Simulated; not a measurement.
Program: an electronic-structure code. Geometries: PBE0-D4/def2-TZVP. ΔE: electronic, gas phase. CCSD(T)/CBS adds triple-zeta CCSD(T) − MP2 to the extrapolated MP2 energy (def2 sets, frozen cores). Functionals use def2-TZVPP. B3LYP here is the variant with VWN-RPA as its local correlation; programs differ in this. One conformer a species, not always the lowest.

Reaction (redistribution): `FC[SiH2][SiH2]F` + `CN([SiH3])[SiH2]O` → `CN([SiH3])[SiH2]F` + `O[SiH2][SiH2]CF`

```tsv
level	ΔE (eV)
B2PLYP	-0.05
PBE	-0.05
PBE0	-0.05
B3LYP	-0.05
HF/def2-TZVPP	-0.05
CCSD/def2-TZVPP	-0.05
SCS-MP2/def2-QZVPP	-0.05
CCSD/CBS(def2)	-0.05
```

**Question.** What does CCSD(T)/CBS give? (An estimate is asked.)

**Answer.** Computed: -0.05 eV. The listed levels differ from it by 0.00, 0.00, 0.00, 0.00, 0.00, 0.00, 0.00, 0.00 eV.

Largest T1 diagnostic among the species: 0.012.

CCSD(T)/CBS has its own doubt, a few kJ/mol and more with outer-core shells, so smaller differences from it don't rank the levels.

Wall-clock time of a run on species here: PBE0-D4/def2-TZVP vibrational analysis, 3.8 min. It ran on 4 threads of Arm Neoverse N1. Shared host; development build.
